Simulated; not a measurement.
U5+, 87 electrons, occupied as [Rn] 5f1. All-electron calculation, scalar-relativistic Kohn-Sham, BLYP, spin-unpolarised, spherical densities, finite nucleus; Fermi nuclear charge, rms radius 5.8571 fm. Program: a radial shooting solver on a logarithmic mesh with Libxc functionals.

Radial electron density D(r) = 4 pi r^2 rho(r):

| r (bohr) | D(r) (e/bohr) |
|---|---|
| 0.0009786 | 21.42 |
| 0.00113 | 25.80 |
| 0.001305 | 30.94 |
| 0.001507 | 36.90 |
| 0.001755 | 44.16 |
| 0.002027 | 51.96 |
| 0.002341 | 60.66 |
| 0.002703 | 70.17 |
| 0.003122 | 80.31 |
| 0.003634 | 91.40 |
| 0.004197 | 101.9 |
| 0.004847 | 111.7 |
| 0.005598 | 120.4 |
| 0.006517 | 127.5 |
| 0.007526 | 131.6 |
| 0.008692 | 132.9 |
| 0.01004 | 131.2 |
| 0.01159 | 127.3 |
| 0.0135 | 121.9 |
| 0.01559 | 117.8 |
| 0.018 | 116.9 |
| 0.02079 | 121.2 |
| 0.02401 | 131.5 |
| 0.02795 | 147.6 |
| 0.03228 | 164.1 |
| 0.03728 | 176.8 |
| 0.04305 | 180.8 |
| 0.04972 | 174.3 |
| 0.05788 | 159.7 |
| 0.06685 | 146.8 |
| 0.0772 | 143.3 |
| 0.08916 | 152.2 |
| 0.103 | 166.8 |
| 0.1199 | 173.9 |
| 0.1384 | 162.5 |
| 0.1599 | 136.9 |
| 0.1846 | 113.1 |
| 0.2132 | 106.0 |
| 0.2482 | 115.9 |
| 0.2867 | 125.0 |
| 0.3311 | 117.6 |
| 0.3824 | 93.54 |
| 0.4416 | 66.20 |
| 0.5141 | 47.66 |
| 0.5937 | 41.14 |
| 0.6857 | 38.04 |
| 0.7919 | 32.50 |
| 0.9219 | 24.22 |
| 1.065 | 17.39 |
| 1.23 | 13.12 |
| 1.42 | 10.49 |
| 1.64 | 8.050 |
| 1.909 | 5.232 |
| 2.205 | 2.843 |
| 2.546 | 1.230 |
| 2.941 | 0.4133 |
| 3.396 | 0.1046 |
| 3.954 | 0.01702 |
| 4.566 | 0.002040 |
| 5.273 | 0.0001593 |

D(r) has 4 maxima, at r = 0.00862, 0.0424, 0.118, 0.291 bohr, and minima at 0.0173, 0.0748, 0.208 bohr, inside which lie 1.84, 10.84, 30.04 electrons.

Timing: the run behind this took 0.16 s (wall time) on one thread (processor not recorded).
